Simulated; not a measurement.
Reactions of CClF$_{3}$, SMILES `FC(F)(F)Cl`.

Program: an electronic-structure code. Geometries: PBE0-D4/def2-TZVP. ΔE: electronic, gas phase. CCSD(T)/CBS adds triple-zeta CCSD(T) − MP2 to the extrapolated MP2 energy (def2 sets, frozen cores). This one scheme is used for every species, atoms too. DFT in def2-TZVPP. No spin–orbit coupling; open shells (•) take unrestricted orbitals. Spin–orbit coupling would lower the free atoms: a little for C, Cl, F. Elements past krypton have def2 core potentials. For Te outer-core shells are correlated without core-valence functions, so the limit isn't a true one: a few kJ/mol of doubt a bond, and 10 to 20 or more in all where bonds break to atoms. Each species was taken in one conformer, which may not be the lowest.

```csv
reaction,CCSD(T)/CBS(def2) (eV)
`FC(F)(F)Cl` → `F[C](F)Cl`• + F•,?
`FC(F)(F)Cl` + H₂O → `OC(F)(F)Cl` + H–F,-0.10
`FC(F)(F)Cl` + `OB(O)[TeH]` → `OB(O)[Te]C(F)(F)F` + HCl,?
`FC(F)(F)Cl` + `O[SiH3]` → `FC(F)(F)O[SiH3]` + HCl,-0.52
`FC(F)(F)Cl` + `C=C` → `C=CC(F)(F)Cl` + H–F,-0.33
`FC(F)(F)Cl` + H₂ → `FC(F)Cl` + H–F,-0.70
`FC(F)(F)Cl` → C• + Cl• + 3 F•,18.78
`FC(F)(F)Cl` → `F[C](F)F`• + Cl•,3.86
```

Task: Fill in the missing values. (Estimate.)

Result: the program gave: `FC(F)(F)Cl` → `F[C](F)Cl`• + F•: +5.45 eV; `FC(F)(F)Cl` + `OB(O)[TeH]` → `OB(O)[Te]C(F)(F)F` + HCl: -0.32 eV.

Largest T1 diagnostic: 0.015, for `F[C](F)Cl`•.

Wall times of runs on species here (2 to 10 atoms): PBE0-D4/def2-TZVPP single point (15 runs), 0.05 to 3.3 s each on 2 to 4 threads, plus one NVIDIA H100 GPU for one of the runs; PBE0-D4/def2-TZVP vibrational analysis (14 runs), 0.15 s to 2.3 min each on 2 to 4 threads. They ran on AMD EPYC 7R13 or Arm Neoverse V1 (where recorded). Some hosts and some GPUs were shared with other jobs. The program was a development build.
